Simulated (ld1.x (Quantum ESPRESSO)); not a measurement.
## Er (Z = 68): ultrasoft pseudisation with LDA (PZ), scalar-relativistic reference atom.

Er, ultrasoft, made with ld1.x (Quantum ESPRESSO) 7.5 (LDA (PZ), scalar-relativistic). Core [Kr] 4d10 4f11, reference 5s2 5p6 5d1 6s1 6p0 (charge +1). Waves: 5s (bound): rcut 1.60, rcutus 1.85 bohr; 6s (bound): rcut 1.60, rcutus 1.85 bohr; 5p (bound): rcut 1.90, rcutus 2.25 bohr; 6p (bound, empty): rcut 1.90, rcutus 2.25 bohr; 5d (bound): rcut 2.15, rcutus 2.45 bohr; 5d channel at 2.55 Ry: rcut 2.15, rcutus 2.45 bohr. Local part: all-electron potential smoothed inside 1.80 bohr (lloc = -1). Core correction: none. Augmentation charge: PSQ, radius 1.80 bohr.

All-electron outer shells of the reference configuration (LDA (PZ), scalar-relativistic, ld1.x):

```csv
shell,level (eV),outermost node (bohr),outermost maximum (bohr)
5s,-62.82,0.60,1.10
5p,-36.53,0.65,1.26
4f,-16.34,–,0.51
6s,-10.08,1.48,3.02
5d,-8.39,0.73,1.86
6p,-6.05,1.78,3.88
```

Question: Is a potential produced?

Answer: No. ld1.x (Quantum ESPRESSO) 7.5 stopped with "chargeps: negative rho": the spherical valence density built from the smooth waves and the augmentation charge turned negative at some radius.

Run time: the run behind this lasted 0.14 s of wall time on one thread (processor not recorded).
